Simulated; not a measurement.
`C#CBF` + `C#C[SiH2]P` → `C#CBP` + `C#C[SiH2]F` at 500 K and 1 bar (redistribution).

Program: an electronic-structure code. Geometries: PBE0-D4/def2-TZVP. ΔE: electronic, gas phase. CCSD(T)/CBS adds triple-zeta CCSD(T) − MP2 to the extrapolated MP2 energy (def2 sets, frozen cores). This one scheme is used for every species. Each species was taken in one conformer, which may not be the lowest.

```tsv
species	CCSD(T)/CBS energy (Eh)	H − E (kJ/mol)	S (J/(mol·K))
`C#CBF`	-201.88373	119.2	318.7
`C#C[SiH2]P`	-709.06864	185.0	391.8
`C#CBP`	-444.17035	166.8	358.2
`C#C[SiH2]F`	-466.78369	137.2	346.0
```

H − E and S are ideal-gas, rigid-rotor, harmonic terms from PBE0-D4/def2-TZVP, for one conformer and one mirror image of each species. 1 Eh = 2625.50 kJ/mol, R = 8.31446 J/(mol·K).

Question: By hand: ΔE, ΔH, ΔS and ΔG.

Answer: ΔE = (-444.17035) + (-466.78369) − (-201.88373) − (-709.06864) = -0.00167 Eh = -4.4 kJ/mol. Δ(H − E) = 166.8 + 137.2 − 119.2 − 185.0 = -0.2, so ΔH = -4.6 kJ/mol. ΔS = 358.2 + 346.0 − 318.7 − 391.8 = -6.3 J/(mol·K). ΔG = -4.6 − 500 × (-6.3)/1000 = -1.4 kJ/mol.

Question: By hand: the equilibrium constant, and the temperature at which ΔG would vanish if ΔH and ΔS stayed fixed.

Answer: log₁₀ K = −ΔG/(RT ln 10) = 0.1. ΔG = 0 at ΔH/ΔS = 730 K, though so small a ΔH makes that figure unsure.

TΔS isn't small against ΔH here. The sign of ΔG lies within the doubt. A doubt of 5 kJ/mol in ΔE shifts log₁₀ K by 0.5 here. Other conformers and mirror images would add mixing entropy, several J/(mol·K) or more a flexible species. These are equilibria of isolated gas molecules and say nothing of rates. Largest T1 diagnostic: 0.017 (customary marks: 0.02 for closed shells, 0.045 for open ones).

Wall-clock times of runs on species here (6 to 9 atoms): PBE0-D4/def2-TZVP relaxation (4 runs), 8.5 to 33 s each; PBE0-D4/def2-TZVP vibrational analysis (4 runs), 37 s to 4.4 min each. They ran on 2 threads of Arm Neoverse V1 (where recorded). Some hosts were shared, so the times are rough. The program was a development build.
